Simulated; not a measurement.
Db2.8+, 102.2 electrons, occupied as [Rn] 5f14 6d2 7s(up 0.2, down 0) (fractional occupations, a model configuration). Calculated with a radial shooting solver on a logarithmic mesh with Libxc functionals: scalar-relativistic Kohn-Sham, PBEsol, spin-polarised, spherical densities, point nucleus; open shells are filled with parallel spins first (spin-orbit coupling, left out, can overturn this in heavy ions).

Unscreened Slater integrals over Kohn-Sham orbitals (eV). They are taken over the spin-up orbitals.

| integral | value |
|---|---|
| F0(6d,6d) | 11.860 |
| F2(6d,6d) | 6.3659 |
| F4(6d,6d) | 4.2556 |
| F0(6d,7s) | 10.224 |
| G2(6d,7s) | 3.9394 |
| F0(6d,5f) | 14.757 |
| F2(6d,5f) | 4.3917 |
| F4(6d,5f) | 2.2082 |
| G1(6d,5f) | 1.9063 |
| G3(6d,5f) | 1.5524 |
| G5(6d,5f) | 1.2051 |
| F0(6d,6p) | 13.738 |
| F2(6d,6p) | 6.5996 |
| G1(6d,6p) | 7.2550 |
| G3(6d,6p) | 4.5554 |
| F0(7s,7s) | 9.3159 |
| F0(7s,5f) | 11.756 |
| G3(7s,5f) | 0.64565 |
| F0(7s,6p) | 11.162 |
| G1(7s,6p) | 1.4205 |
| F0(5f,5f) | 27.477 |
| F2(5f,5f) | 13.757 |
| F4(5f,5f) | 9.0521 |
| F6(5f,5f) | 6.6769 |
| F0(5f,6p) | 20.246 |
| F2(5f,6p) | 8.4223 |
| G2(5f,6p) | 4.7933 |
| G4(5f,6p) | 3.6459 |
| F0(6p,6p) | 17.451 |
| F2(6p,6p) | 9.5626 |

Derived for the open shells (J is the average intra-shell exchange parameter used in DFT+U). 6d: Racah B = F2/49 - 5 F4/441 = 0.08167 eV, C = 35 F4/441 = 0.3377 eV, C/B = 4.14, F4/F2 = 0.668, J = (F2 + F4)/14 = 0.7587 eV.

Run time: the calculation behind this took 0.47 s of wall time on one thread (processor not recorded).
